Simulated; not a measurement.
CH7ClOSi2, SMILES `CO[SiH2][SiH2]Cl`. Total charge 0; spin multiplicity 1.

Cartesian coordinates in Å:
```
C 1.607 -1.540 -0.723
O 0.946 -0.555 0.041
Si -0.529 0.048 -0.367
Si -1.085 1.628 1.265
Cl -2.935 2.386 0.739
H 1.806 -1.187 -1.741
H 1.018 -2.462 -0.780
H 2.559 -1.765 -0.241
H -1.558 -1.033 -0.414
H -0.495 0.687 -1.715
H -1.206 1.034 2.620
H -0.128 2.761 1.315
```

**Question.** List the harmonic frequencies (cm⁻¹, unscaled) at PBE0-D4/def2-TZVP. (An estimate is asked.)

**Answer.** The program gave: 38, 67, 71, 101, 157, 230, 360, 458, 542, 582, 687, 717, 769, 782, 876, 942, 956, 1143, 1180, 1210, 1480, 1494, 1496, 2189, 2190, 2226, 2238, 3015, 3077, 3125.

**Question.** Is this a minimum?

**Answer.** Yes, all 30 modes are real.

**Question.** Give the ideal-gas thermochemistry at 298.15 K and 1 bar (rigid rotor, harmonic oscillator; point group Cs, symmetry number 1).

**Answer.** Zero-point energy 205.7 kJ/mol; H(298) − E = 231.2 kJ/mol; entropy 397.2 J/(mol·K), of which translation 169.2, rotation 118.5, vibration 109.5; G(298) − E = 112.8 kJ/mol. Modes under 100 cm⁻¹ are hindered rotations or soft bends, so the harmonic entropy is rough.

Wall-clock times of runs on this molecule (12 atoms): PBE0-D4/def2-TZVP relaxation, 31 s; PBE0-D4/def2-TZVP vibrational analysis, 3.2 min. They ran on 4 threads of Arm Neoverse V1. The hosts were shared, so the times are rough. The program was a development build.
